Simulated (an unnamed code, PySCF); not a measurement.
C₄H₁₂SiTe (SMILES CC(C)(C)[Te][SiH3]), singlet, at a GFN2-xTB geometry (all electrons, no relativity), with bond 11-4 at 1.8 times its length. Base run: CASSCF(6,6)/STO-3G (PySCF).

Input for PySCF:
```python
from pyscf import gto, scf, mcscf
import numpy

mol = gto.M(
    atom='''
Te    0.095343    0.326569    0.834809
C    -0.026414   -1.338087   -0.604041
C    -0.046030   -2.622743    0.205980
C    -1.298666   -1.223760   -1.424211
C     1.188248   -1.319588   -1.514447
H    -0.095043   -3.486534   -0.458057
H    -0.910283   -2.652678    0.866318
H     0.852351   -2.712897    0.813180
H    -2.177100   -1.201869   -0.781768
H    -1.291653   -0.322069   -2.034058
H    -1.464455   -2.768734   -2.626261
H     1.227665   -0.402296   -2.098624
H     2.107297   -1.403478   -0.937531
H     1.148118   -2.159687   -2.209851
Si   -0.187204    2.191666   -0.795466
H     0.102247    3.407729   -0.047782
H    -1.543303    2.283901   -1.341344
H     0.730682    2.092103   -1.931685
''',
    basis='sto-3g',
    charge=0,
    spin=0,
    verbose=4,
)

mf = scf.RHF(mol)
mf.kernel()
mc = mcscf.CASSCF(mf, 6, 6)
mc.fix_spin_(ss=0.0)
mc.kernel()
occ = numpy.linalg.eigvalsh(mc.fcisolver.make_rdm1(mc.ci, mc.ncas, mc.nelecas))[::-1]
ss = mc.fcisolver.spin_square(mc.ci, mc.ncas, mc.nelecas)[0]
print('natural occupations', occ.round(4), ' <S^2>', round(ss, 4))
```

Programs used: unnamed code, PySCF; a row that names a program was run with it.

Variants of this job, named by their change:

| change | ΔE vs base (kcal/mol) | natural occupations | <S^2> of the state |
|---|---|---|---|
| base | 0.000 | 1.98 1.96 1.72 0.28 0.04 0.02 | 0.00 |
| state_average = 2 states | 13.84 | - | - |
| orbitals = fixed (CASCI) | (withheld) | (withheld) | 0.00 |
| active space = 6 electrons, 5 orbitals | 11.67 | 2.00 1.98 1.72 0.28 0.02 | 0.00 |
| code = unnamed | -7.53 | - | - |
| conv_tol = 1e-5 | 0.000 | 1.98 1.96 1.72 0.28 0.04 0.02 | 0.00 |
| start = MP2 natural orbitals | -7.56 | 1.98 1.96 1.72 0.28 0.04 0.02 | 0.00 |
| active space = 8 electrons, 8 orbitals | (withheld) | (withheld) | 0.00 |
| active space = 2 electrons, 4 orbitals | 17.86 | 1.72 0.28 0.00 0.00 | 0.00 |
| solver = newton | 0.000 | 1.98 1.96 1.72 0.28 0.04 0.02 | 0.00 |
| correction = SC-NEVPT2 | (withheld) | 1.98 1.96 1.72 0.28 0.04 0.02 | 0.00 |

Problem. Some entries are withheld; supply them.

Solution. 
- orbitals = fixed (CASCI), ΔE vs base (kcal/mol): 40.51
- orbitals = fixed (CASCI), natural occupations: 2.00 1.99 1.86 0.14 0.01 0.00
- active space = 8 electrons, 8 orbitals, ΔE vs base (kcal/mol): -10.64
- active space = 8 electrons, 8 orbitals, natural occupations: 1.98 1.97 1.96 1.72 0.28 0.04 0.03 0.02
- correction = SC-NEVPT2, ΔE vs base (kcal/mol): -150.6

Active orbitals are taken around the Fermi level unless the row says otherwise; CASSCF can end in different local minima, and two programs can end on different orbitals. State-averaged rows give the lowest state.
